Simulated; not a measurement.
Consider the redistribution: `CB(S)Br` + `[F][GaH2]` → `CBS` + `[F][GaH][Br]`.

Isolated molecules relaxed with PBE0-D4/def2-TZVP; ΔE leaves out vibrations. CCSD(T)/CBS adds triple-zeta CCSD(T) − MP2 to the extrapolated MP2 energy (def2 sets, frozen cores). DFT in def2-TZVPP. For Br, Ga outer-core shells are correlated without core-valence functions, which leaves a few kJ/mol of doubt a bond. Scalar relativity is left out up to krypton. Each species was taken in one conformer, which may not be the lowest.

`CB(S)Br`:

Cartesian coordinates in Å:
```
C -0.632 -0.011 0.673
B 0.293 -0.394 -0.518
S 1.513 0.658 -1.286
Br 0.159 -2.161 -1.284
H -0.486 1.006 1.039
H -1.681 -0.128 0.380
H -0.474 -0.707 1.504
H 1.308 1.737 -0.510
```

`[F][GaH2]`:

Cartesian coordinates in Å:
```
F -0.739 -0.127 -1.451
Ga 0.057 0.010 0.112
H -0.899 0.416 1.270
H 1.581 -0.298 0.069
```

`CBS`:

```xyz
8

C    -0.624   -0.752   -0.508
B     0.453    0.218    0.062
S     0.001    1.403    1.314
H    -0.301   -1.789   -0.356
H    -0.690   -0.628   -1.595
H    -1.623   -0.636   -0.086
H     1.587    0.194   -0.317
H     1.197    1.990    1.486
```

`[F][GaH][Br]`:

Z-matrix (Å, degrees):
```
Ga
F 1 1.745
Br 1 2.265 2 113.7
H 1 1.543 2 120.1 3 -180.0
```

Is it downhill or uphill in electronic energy at CCSD(T)/CBS, and by how much? (Best estimate.)

The calculation gave: Downhill: ΔE = -52.6 kJ/mol.

What do these levels give: r2SCAN, r2SCANh, BHLYP, LC-ωPBE, RPA@PBE/def2-TZVPP, HF/CBS(def2)? (Best estimate.)

The program gave: r2SCAN -54.9, r2SCANh -56.1, BHLYP -65.2, LC-ωPBE -53.4, RPA@PBE/def2-TZVPP -49.5, HF/CBS(def2) -75.0 kJ/mol.

Largest T1 diagnostic among the species: 0.014.

From BLYP to BHLYP (50 % exact exchange), in def2-TZVPP and without D4, ΔE moves by −6.9 kJ/mol. In def2-TZVPP, CCSD(T) changes the Hartree–Fock value by +21.7 kJ/mol (the triples alone add +3.0 kJ/mol) and MP2 changes it by +25.5 kJ/mol.

Wall times of runs on species here (4 to 8 atoms): LC-wPBE/def2-TZVPP single point (2 runs), 1.9 to 4.2 s each on 2 threads; PBE0-D4/def2-TZVPP single point (4 runs), 2.2 to 5.5 s each on 2 threads; PBE0-D4/def2-TZVP relaxation (4 runs), 9.5 to 32 s each on 2 threads, plus one NVIDIA H100 GPU for one of the runs; PBE0-D4/def2-TZVP vibrational analysis (4 runs), 27 to 91 s each on 2 threads, plus one NVIDIA H100 GPU for one of the runs. The processor was AMD EPYC 7R13 (where recorded). Some hosts and some GPUs were shared with other jobs. The program was a development build.
